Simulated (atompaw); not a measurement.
An all-electron radial function and its pseudo partner (berkelium)

Columns: radius, all-electron u(r) and pseudo u(r) of the 5f shell (level -17.61 eV) of berkelium in the configuration [Xe] 4f14 5d10 5f9 6s2 6p6 6d0 7s0 7p0; PBE, scalar-relativistic, PAW (atompaw) scheme, atompaw 4.2.0.5.

```json
{"r (bohr)": "0.115", "all-electron": "-0.2738", "pseudo": "0.0004"}
{"r (bohr)": "0.231", "all-electron": "-0.4909", "pseudo": "0.0061"}
{"r (bohr)": "0.346", "all-electron": "-0.1831", "pseudo": "0.0284"}
{"r (bohr)": "0.462", "all-electron": "0.2720", "pseudo": "0.0812"}
{"r (bohr)": "0.577", "all-electron": "0.6337", "pseudo": "0.1721"}
{"r (bohr)": "0.692", "all-electron": "0.8531", "pseudo": "0.2994"}
{"r (bohr)": "0.808", "all-electron": "0.9526", "pseudo": "0.4499"}
{"r (bohr)": "0.923", "all-electron": "0.9698", "pseudo": "0.5960"}
{"r (bohr)": "1.038", "all-electron": "0.9392", "pseudo": "0.7111"}
{"r (bohr)": "1.154", "all-electron": "0.8826", "pseudo": "0.7744"}
{"r (bohr)": "1.269", "all-electron": "0.8152", "pseudo": "0.7791"}
{"r (bohr)": "1.385", "all-electron": "0.7441", "pseudo": "0.7378"}
{"r (bohr)": "1.500", "all-electron": "0.6750", "pseudo": "0.6748"}
{"r (bohr)": "1.615", "all-electron": "0.6096", "pseudo": "0.6096"}
{"r (bohr)": "1.731", "all-electron": "0.5486", "pseudo": "0.5486"}
{"r (bohr)": "1.846", "all-electron": "0.4932", "pseudo": "0.4932"}
{"r (bohr)": "1.962", "all-electron": "0.4427", "pseudo": "0.4427"}
{"r (bohr)": "2.077", "all-electron": "0.3974", "pseudo": "0.3974"}
{"r (bohr)": "2.192", "all-electron": "0.3567", "pseudo": "0.3567"}
{"r (bohr)": "2.308", "all-electron": "0.3199", "pseudo": "0.3199"}
{"r (bohr)": "2.423", "all-electron": "0.2872", "pseudo": "0.2872"}
{"r (bohr)": "2.538", "all-electron": "0.2580", "pseudo": "0.2580"}
{"r (bohr)": "2.654", "all-electron": "0.2316", "pseudo": "0.2316"}
{"r (bohr)": "2.769", "all-electron": "0.2081", "pseudo": "0.2081"}
{"r (bohr)": "2.885", "all-electron": "0.1870", "pseudo": "0.1870"}
{"r (bohr)": "3.000", "all-electron": "0.1682", "pseudo": "0.1682"}
```

(1) How many radial nodes do the two functions have?

(2) At about which radius was the pseudo-wave matched?

(3) Is the pseudo-wave norm-conserving?

Answers

(1) The all-electron 5f function has n − l − 1 = 1; the pseudo-wave has 0, since the states of the same l below it are removed with the core.

(2) 1.60 bohr, where the columns begin to agree (steps of 0.12 bohr).

(3) No, it belongs to a PAW set: the norm inside the radius is not constrained, and the difference is carried by the augmentation charge.

Timing: the atompaw run behind this took 11 s (wall time) on one thread (processor not recorded).
